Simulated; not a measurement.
Results at the PBE0-D4/def2-TZVP geometry: size of the dipole moment (PBE/def2-TZVPP) 1.76 D; LUMO energy (PBE/def2-TZVPP) -1.83 eV; size of the dipole moment (ωB97M-V/def2-TZVPP) 1.81 D.

Each molecule was computed in one conformer, which needn't be the lowest.

(1) Which molecule gave them?
A. `C1=C[C@H]2CC[C@@H]1C2`
B. `c1cn[nH]c1`
C. `O=C1OCC(F)O1`
D. `OB(O)C1=CCC=C1`

## Answers

(1) D. The others give `c1cn[nH]c1`: 2.23, -0.52, 2.31; `C1=C[C@H]2CC[C@@H]1C2`: 0.39, -0.59, 0.34; `O=C1OCC(F)O1`: 4.53, -0.58, 4.76.

Wall times of runs on species here: PBE0-D4/def2-TZVP vibrational analysis (2 runs), 79 s to 3.1 min each. They ran on 4 threads of Arm Neoverse V1 or Intel Xeon Platinum 8175M. Shared hosts; development build.
